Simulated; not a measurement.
The numbers below are computed, except where a source is named.
The curium ion Cm1.5+, 94.5 electrons, occupied as [Rn] 5f5 6d1.5 7s2 (fractional occupations, a model configuration). Level of theory: scalar-relativistic Kohn-Sham, r2SCAN, spin-unpolarised, spherical densities, finite nucleus; meta-GGA in the generalised Kohn-Sham scheme; Fermi nuclear charge, rms radius 5.8153 fm (a radial shooting solver on a logarithmic mesh with Libxc functionals).

Normalised radial functions P(r) = r R(r), r in bohr:

```
   r/bohr * 5p, o 5f, + 6d (the largest magnitude, 1.43, reaches the edge; | marks zero, & curves that meet)
 0.002518                             &*
 0.002932                             &*
  0.00344                             &*
 0.004005                             &*
   0.0047                             &*
 0.005471                             & *
 0.006421                             & *
 0.007475                             &  *
 0.008772                             &  *
  0.01029                             &   *
  0.01198                             &    *
  0.01406                             &     *
  0.01637                             &     *
  0.01921                             &      *
  0.02237                             o+      *
  0.02625                             o+      *
  0.03056                             o+      *
  0.03586                             o+     *
  0.04208                             o +  *
  0.04899                             |o+*
  0.05749                             *o +
  0.06692                         *   | o+
  0.07854                     *       | o+
  0.09143                  *          |  &
   0.1073                  *          | +  o
   0.1249                    *        |+    o
   0.1466                         *   +       o
    0.172                           + |  *     o
   0.2002                          +  |         &
    0.235                         +   |         o    *
   0.2736                         +   |        o      *
    0.321                          +  |     o   *
   0.3737                            +|*o
   0.4386                  *       o  | +
   0.5106        *            o       |    +
   0.5992  *             o            |      +
   0.7031  *         o                |     +
   0.8186      *   o                  |   +
   0.9606          o  *               +
    1.118           o       *     +   |
    1.312              o     +   *    |
    1.528                 &         * |
    1.793               +    o       *|
    2.087               +       o     *
    2.449                +        o   *
    2.874                   +       o *
    3.346                     +      o*
    3.927                       +    o*
    4.571                          +  &
    5.364                           + &
    6.245                            +&
    7.329                             &
    8.532                             &
    10.01                             &
```

5p: eigenvalue -276.07 eV, 3 radial nodes at r = 0.0564, 0.161, 0.379 bohr, <r> = 0.691 bohr, 90 % of the charge inside 0.981 bohr. 5f: eigenvalue -27.619 eV, 1 radial node at r = 0.400 bohr, <r> = 1.13 bohr, 90 % of the charge inside 1.76 bohr. 6d: eigenvalue -15.165 eV, 3 radial nodes at r = 0.146, 0.385, 0.963 bohr, <r> = 2.37 bohr, 90 % of the charge inside 3.55 bohr.

Run time: the run behind this took 0.21 s (wall time) on one thread (processor not recorded).
